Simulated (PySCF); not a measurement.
Isomers of C7H5F3O. Method used: PySCF 2.14.0, PBE0-D3(BJ)/def2-SVP geometry optimisation, gas phase. One conformer each; no zero-point energy, no entropy. No frequencies were run at this level. Point groups hold within 0.08 Å.

**Question.** Rank from lowest to highest electronic energy at this level (kcal/mol).
A. `[CH2:1]=[CH:2][C:3]1=[C:4]([O:5][C:6]([F:7])([F:8])[F:9])[C:10]1=[CH2:11]` with C1–C2–C3–C4 180°, C3–C4–O5–C6 4°
B. `[OH:1][c:2]1[cH:3][cH:4][c:5]([C:6]([F:7])([F:8])[F:9])[cH:10][cH:11]1` with H–O1–C2–C3 180°
C. `[OH:1][c:2]1[cH:3][cH:4][cH:5][c:6]([C:7]([F:8])([F:9])[F:10])[cH:11]1` with H–O1–C2–C3 180° (3-(trifluoromethyl)phenol)
D. `[F:1][C:2]([F:3])([F:4])[O:5][c:6]1[cH:7][cH:8][cH:9][cH:10][cH:11]1` with C2–O5–C6–C7 -168°
E. `[OH:1][c:2]1[cH:3][cH:4][cH:5][cH:6][c:7]1[C:8]([F:9])([F:10])[F:11]` with H–O1–C2–C3 0°

**Answer.** B (0.0), C (0.6), E (1.6), D (2.8), A (92.1).

As drawn, the lowest has an aromatic ring and an O–H bond, which the highest lacks; the highest has a three-membered ring and a C=C bond outside aromatic rings, which the lowest lacks. Neighbours under 2.5 kcal/mol apart (Oc1ccc(C(F)(F)F)cc1 and Oc1cccc(C(F)(F)F)c1; Oc1cccc(C(F)(F)F)c1 and Oc1ccccc1C(F)(F)F; Oc1ccccc1C(F)(F)F and FC(F)(F)Oc1ccccc1) can change places with a better method, another conformer or zero-point energy.

| SMILES | E (Eh) | E rel (kcal/mol) | dipole (D) | point group | A, B, C (MHz) |
| --- | --- | --- | --- | --- | --- |
| Oc1ccc(C(F)(F)F)cc1 | -643.38579 | 0.0 | 3.37 | C1 | 2847, 627.9, 564.8 |
| Oc1cccc(C(F)(F)F)c1 | -643.38482 | 0.6 | 1.83 | C1 | 2139, 740.5, 608.1 |
| Oc1ccccc1C(F)(F)F | -643.38326 | 1.6 | 3.77 | Cs | 1933, 942.0, 711.9 |
| FC(F)(F)Oc1ccccc1 | -643.38134 | 2.8 | 2.00 | C1 | 2851, 679.2, 606.6 |
| C=CC1=C(OC(F)(F)F)C1=C | -643.23907 | 92.1 | 1.76 | near Cs | 1851, 713.9, 565.6 |

**Question.** As an exercise, what shares would exp(−E/RT) give at 1000 K from these electronic energies alone (no entropy, no degeneracies)?

**Answer.** RT = 1.987 kcal/mol: Oc1ccc(C(F)(F)F)cc1 41.1 %, Oc1cccc(C(F)(F)F)c1 30.3 %, Oc1ccccc1C(F)(F)F 18.5 %, FC(F)(F)Oc1ccccc1 10.1 %, C=CC1=C(OC(F)(F)F)C1=C under 0.1 %.

Run times: 5 timed runs behind this (PBE0-D3(BJ)/def2-SVP geometry optimisation; inputs of 16 atoms) took 1.8 to 5.5 min of wall time each (median 2.7 min), on one thread of Arm Neoverse V1 or Intel Xeon Platinum 8488C (where recorded). Some hosts were shared with other jobs, which can slow a run.
